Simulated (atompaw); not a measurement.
# Logarithmic derivatives: tantalum (Ta), PAW (atompaw)

atompaw 4.2.0.5 input, output lines left out:

```
Ta 73
GGA-PBE scalarrelativistic loggrid 2001 logderivrange -7 5 301
6 6 5 4 0 0
6 0 1.75
6 1 0.25
5 2 3
0 0 0
c
c
c
c
v
v
c
c
c
v
v
c
c
v
c
2
3.00 2.75 2.30 2.65
n
n
y
2.55
n
custom rrkj vanderbiltortho besselshape
bessel
1.30
3.00
2.00
2.60
3.00
3.00
```

The phase is arctan(r·u′/u) with u = r·R(r), unwrapped; energies in Ry, scanned from -7 to 5 Ry. A pole is an energy at which the radial function vanishes at the test radius. The pseudo phase is shifted by a multiple of π to meet the all-electron one at the reference energy, and phase errors are pseudo minus all-electron; the curves can meet again beyond the range given. Levels narrower than the energy grid can be missing from the lists of poles.

Task: For each channel, where are the poles, and over which energies does the pseudopotential scatter like the atom?

Result:

| channel | radius (bohr) | reference energy (Ry) | poles, all-electron | poles, pseudo | unbroken range about the reference energy with phases within 0.05 rad | phase error 1 Ry above the reference energy (rad) |
| --- | --- | --- | --- | --- | --- | --- |
| s | 3.02 | -0.42 | -5.36, 1.14 | -5.36, 0.99 | -5.4 to 1.7 | -0.015 |
| p | 3.02 | -0.12 | -2.89, 2.43 | -2.89, 2.40 | below 4.8 | -0.002 |
| d | 3.02 | -0.29 | 0.10, 4.73 | 0.12 | below 1.6 | +0.022 |

Phases in the d channel:

```json
{"E (Ry)": "-7.00", "all-electron": "1.444", "pseudo": "1.451"}
{"E (Ry)": "-6.52", "all-electron": "1.440", "pseudo": "1.447"}
{"E (Ry)": "-6.04", "all-electron": "1.434", "pseudo": "1.442"}
{"E (Ry)": "-5.56", "all-electron": "1.429", "pseudo": "1.436"}
{"E (Ry)": "-5.08", "all-electron": "1.422", "pseudo": "1.430"}
{"E (Ry)": "-4.60", "all-electron": "1.414", "pseudo": "1.423"}
{"E (Ry)": "-4.12", "all-electron": "1.404", "pseudo": "1.414"}
{"E (Ry)": "-3.64", "all-electron": "1.393", "pseudo": "1.403"}
{"E (Ry)": "-3.16", "all-electron": "1.379", "pseudo": "1.390"}
{"E (Ry)": "-2.68", "all-electron": "1.361", "pseudo": "1.373"}
{"E (Ry)": "-2.20", "all-electron": "1.335", "pseudo": "1.349"}
{"E (Ry)": "-1.72", "all-electron": "1.296", "pseudo": "1.312"}
{"E (Ry)": "-1.24", "all-electron": "1.223", "pseudo": "1.242"}
{"E (Ry)": "-0.76", "all-electron": "1.000", "pseudo": "1.026"}
{"E (Ry)": "-0.28", "all-electron": "-0.985", "pseudo": "-0.985"}
{"E (Ry)": "0.20", "all-electron": "-1.622", "pseudo": "-1.609"}
{"E (Ry)": "0.68", "all-electron": "-1.780", "pseudo": "-1.758"}
{"E (Ry)": "1.16", "all-electron": "-1.938", "pseudo": "-1.907"}
{"E (Ry)": "1.64", "all-electron": "-2.277", "pseudo": "-2.227"}
{"E (Ry)": "2.12", "all-electron": "-3.380", "pseudo": "-3.346"}
{"E (Ry)": "2.60", "all-electron": "-4.233", "pseudo": "-4.233"}
{"E (Ry)": "3.08", "all-electron": "-4.480", "pseudo": "-4.474"}
{"E (Ry)": "3.56", "all-electron": "-4.588", "pseudo": "-4.575"}
{"E (Ry)": "4.04", "all-electron": "-4.651", "pseudo": "-4.631"}
{"E (Ry)": "4.52", "all-electron": "-4.696", "pseudo": "-4.669"}
{"E (Ry)": "5.00", "all-electron": "-4.732", "pseudo": "-4.697"}
```

Cost: the atompaw run behind this needed 59 s on one thread (processor not recorded). Command: `atompaw < Ta.input > Ta.log`.
